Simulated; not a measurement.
Reactions of `N[SiH2]O[Si](N)(Cl)Cl`.

Gas-phase electronic energies from the program, PBE0-D4/def2-TZVP geometries. CCSD(T)/CBS adds triple-zeta CCSD(T) − MP2 to the extrapolated MP2 energy (def2 sets, frozen cores). This one scheme is used for every species. DFT in def2-TZVPP. B3LYP here is the variant with VWN-RPA as its local correlation; programs differ in this. No spin–orbit coupling; open shells (•) take unrestricted orbitals. For Ge outer-core shells are correlated without core-valence functions, which leaves a few kJ/mol of doubt a bond. Scalar relativity is left out up to krypton. Each species was taken in one conformer, which may not be the lowest.

| reaction | HF/CBS(def2) (eV) | PBE-D4 (eV) | B3LYP-D4 (eV) | ωB97X-V (eV) | CCSD(T)/CBS(def2) (eV) |
| --- | --- | --- | --- | --- | --- |
| `N[SiH2]O[Si](N)(Cl)Cl` + `N[SiH2]S` → `N[SiH2]S[SiH2]N` + `N[Si](O)(Cl)Cl` | 0.81 | 0.36 | 0.57 | 0.54 | 0.53 |
| `N[SiH2]O[Si](N)(Cl)Cl` + H₂ → `N[SiH2]O[SiH](N)Cl` + HCl | 0.73 | 0.91 | 0.90 | 0.89 | 0.90 |
| `N[SiH2]O[Si](N)(Cl)Cl` → `N[Si]([O])(Cl)Cl`• + `N[SiH2]`• | 4.93 | 5.40 | 5.71 | 6.03 | 6.22 |
| `N[SiH2]O[Si](N)(Cl)Cl` → `N[Si](O)(Cl)Cl` + `N[SiH]` | 3.05 | 2.78 | 2.94 | 3.06 | 2.99 |
| `N[SiH2]O[Si](N)(Cl)Cl` + `N[SiH](Cl)[GeH3]` → `N[SiH](Cl)[Si](N)(Cl)Cl` + `N[SiH2][O][GeH3]` | 1.19 | 1.07 | 1.14 | 1.14 | 1.19 |
| `N[SiH2]O[Si](N)(Cl)Cl` + `C=N` → `C=N[SiH2]N` + `N[Si](O)(Cl)Cl` | 0.94 | 0.79 | 0.90 | 0.88 | 0.89 |
| `N[SiH2]O[Si](N)(Cl)Cl` + H₂ → `N[SiH3]` + `N[Si](O)(Cl)Cl` | 1.10 | 1.10 | 1.23 | 1.16 | 1.20 |
| `N[SiH2]O[Si](N)(Cl)Cl` + propane → `C[Si](N)(Cl)Cl` + `CCO[SiH2]N` | 1.77 | 1.52 | 1.65 | 1.62 | 1.69 |
| `N[SiH2]O[Si](N)(Cl)Cl` + `N[SiH2]P` → `N[SiH2][Si](N)(Cl)Cl` + `N[SiH2]OP` | 1.77 | 1.58 | 1.67 | 1.69 | 1.75 |
| `N[SiH2]O[Si](N)(Cl)Cl` + silanol → `N[SiH2]O[SiH3]` + `N[Si](O)(Cl)Cl` | -0.01 | 0.06 | 0.08 | 0.06 | 0.05 |

Largest T1 diagnostic: 0.024, for `N[Si]([O])(Cl)Cl`•.

Wall-clock times of runs on species here (2 to 14 atoms): PBE-D4/def2-TZVPP single point (24 runs), 0.1 to 9.5 s each on 2 to 4 threads, plus one NVIDIA H100 GPU for 5 of the runs; PBE0-D4/def2-TZVP vibrational analysis (15 runs), 0.15 s to 3.1 min each on 2 to 4 threads. They ran on various AMD EPYC, Arm Neoverse and Intel Xeon processors (where recorded). Some hosts and some GPUs were shared, and the program was a development build.
